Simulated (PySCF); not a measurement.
**$^{33}$S chemical shifts**

[PySCF 2.14: structure optimised with GFN2-xTB; shielding tensors at PBE0/pcSseg-1 (GIAO); no solvent model; relativity neglected; a single conformation; averaged over atoms made equivalent by symmetry, fast rotation or ring inversion]

Shieldings were converted by a linear fit to measured shifts: $^{33}$S: δ = 158.28 − 0.937σ (rms 33.3 ppm, 20 shifts vs sulfate, solution or neat liquid). Occasional misses reach two or three times the rms, and more in compound classes unlike the fitted ones.

(1) Give the $^{33}$S shifts of `CSC(=C=S)C[SiH2]C(=O)O`, `CSC(=C=S)CC(=O)[SiH2]O`, `C[C@@H]1[C@H](F)[C@@]12[SiH2]CCS2`, `CC#C[Si@@H](F)[C@H](C)SC`, `F[C@@H]1[C@@H]([SiH3])[C@]12CCCS2`.

(2) Match the shifts 643, -301, -471 ppm to `C=CC/C=C(/[SiH2]F)SC`, `C#C[Si@H](F)C(C)(C)CS`, `CC[C@@H]1C[Si@@H](F)CC1=S`.

Results:

(1) 
| compound | environment | δ (ppm) |
| --- | --- | --- |
| [CH3:1][S:2][C:3](=[C:4]=[S:5])[CH2:6][SiH2:7][C:8](=[O:9])[OH:10] | S5: thione sulfur | 70 |
| [CH3:1][S:2][C:3](=[C:4]=[S:5])[CH2:6][SiH2:7][C:8](=[O:9])[OH:10] | S2: sulfide sulfur | -364 |
| [CH3:1][S:2][C:3](=[C:4]=[S:5])[CH2:6][C:7](=[O:8])[SiH2:9][OH:10] | S5: thione sulfur | -40 |
| [CH3:1][S:2][C:3](=[C:4]=[S:5])[CH2:6][C:7](=[O:8])[SiH2:9][OH:10] | S2: sulfide sulfur | -276 |
| C[C@@H]1[C@H](F)[C@@]12[SiH2]CCS2 | sulfide sulfur | -283 |
| CC#C[Si@@H](F)[C@H](C)SC | sulfide sulfur | -317 |
| F[C@@H]1[C@@H]([SiH3])[C@]12CCCS2 | sulfide sulfur | -291 |

(2) 643: CC[C@@H]1C[Si@@H](F)CC1=S (thione sulfur); -301: C=CC/C=C(/[SiH2]F)SC (sulfide sulfur); -471: C#C[Si@H](F)C(C)(C)CS (thiol sulfur).

Time and hardware: 8 timed runs behind this (PBE0/pcSseg-1 NMR shielding; inputs of 18 to 20 atoms) needed 45 s to 1.8 min of wall time each (median 82 s), on one thread of various Arm Neoverse processors. The hosts were shared with other jobs, which can slow a run.
